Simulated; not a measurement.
All-electron atom: Zr26+ in [Ne] 3p2 3d2 (not the ground configuration). Method: scalar-relativistic Kohn-Sham, RPBE, spin-polarised, spherical densities, point nucleus; open shells are filled with parallel spins first (spin-orbit coupling, left out, can overturn this in heavy ions); computed with a radial shooting solver on a logarithmic mesh with Libxc functionals.

Local quantities along the radius. ELF = 1/(1 + alpha^2) is the electron localisation function; alpha = (tau - tau_W)/tau_unif compares the Pauli kinetic energy density with that of the uniform gas (summed over spins). tau is taken from the large components.

r (bohr)	ELF	alpha
0.001952	1.000	0.02025
0.002422	1.000	0.02079
0.00303	1.000	0.02178
0.003761	0.999	0.02327
0.004705	0.999	0.02556
0.005839	0.999	0.02881
0.007306	0.999	0.03380
0.009067	0.998	0.04111
0.01134	0.997	0.05304
0.01408	0.995	0.07204
0.01761	0.989	0.1066
0.02186	0.972	0.1689
0.02713	0.922	0.2907
0.03394	0.771	0.5444
0.04212	0.512	0.9765
0.0527	0.323	1.447
0.06541	0.334	1.412
0.08183	0.523	0.9541
0.1016	0.723	0.6186
0.1271	0.808	0.4875
0.1577	0.769	0.5479
0.1973	0.545	0.9135
0.2448	0.326	1.439
0.3063	0.392	1.245
0.3802	0.538	0.9264
0.4718	0.524	0.9526
0.5903	0.311	1.487
0.7326	0.077	3.472
0.9166	0.005	13.88
1.138	0.000	95.39

On this mesh the ELF has minima near r = 0.059, 0.27 bohr, which separate the shells, and maxima near 0.13 (0.81), 0.43 (0.56).

Self-consistent cycle (total energy in hartree, residual of the potential): 1: -3106.357536, 4e+01; 2: -3113.825382, 3e+01; 3: -3119.991416, 3e-01; 4: -3120.001199, 2e-01; 5: -3120.000024, 9e-03; 6: -3120.000052, 3e-04; 7: -3120.000051, 3e-05; 8: -3120.000051, 3e-07; 9: -3120.000051, 2e-07; 10: -3120.000051, 8e-08; 11: -3120.000051, 4e-08; 12: -3120.000051, 7e-10.

Timing: the run behind this took 0.11 s of wall time on one thread of Arm Neoverse V2. The host was shared, so the time is rough.
